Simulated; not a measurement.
MP2, SCS-MP2 and SOS-MP2 from spin components

System: C$_{2}$H$_{4}$N (SMILES [CH-]1CN1), charge -1, singlet, at a GFN2-xTB geometry (a gas-phase anion, which may not be bound at this level). Level: MP2/STO-3G. Sums are taken with unrounded values, so a last digit can differ.

The program was given this input:
Input:
```yaml
crystal:
  periodic: [false, false, false]
  atoms:
    - {symbol: C, position_ang: [-0.16079522, -0.43123962, 0.82496890]}
    - {symbol: N, position_ang: [-0.04690199, 0.84606507, 0.03823031]}
    - {symbol: C, position_ang: [-0.06119334, -0.43157791, -0.65959021]}
    - {symbol: H, position_ang: [0.89857707, 1.26186457, 0.00389369]}
    - {symbol: H, position_ang: [-0.96343833, -0.59326471, -1.26661453]}
    - {symbol: H, position_ang: [0.87775281, -0.71036885, 1.24431280]}
    - {symbol: H, position_ang: [0.84735364, -0.70378134, -1.24147629]}
basis:
  gaussian:
    orbitals: STO-3G
total_charge: -1
magnetization: {spin_polarized: false}
correlation: {method: mp2}
```

It gave an SCF energy of -130.562689 Eh, a same-spin correlation energy of -0.018249 Eh and an opposite-spin one of -0.122755 Eh.

Problem. Work out the MP2, SCS-MP2 (6/5 and 1/3) and SOS-MP2 (1.3 and 0) correlation and total energies.

Solution. MP2: -0.122755 + (-0.018249) = -0.141004 Eh, total -130.703693 Eh, as the program printed. SCS-MP2: 1.2 × (-0.122755) + (-0.018249)/3 = -0.153389 Eh, total -130.716078 Eh. SOS-MP2: 1.3 × (-0.122755) = -0.159581 Eh, total -130.722270 Eh. Opposite spins carry 87 % of the MP2 correlation; same-spin pairs are already kept apart by exchange.
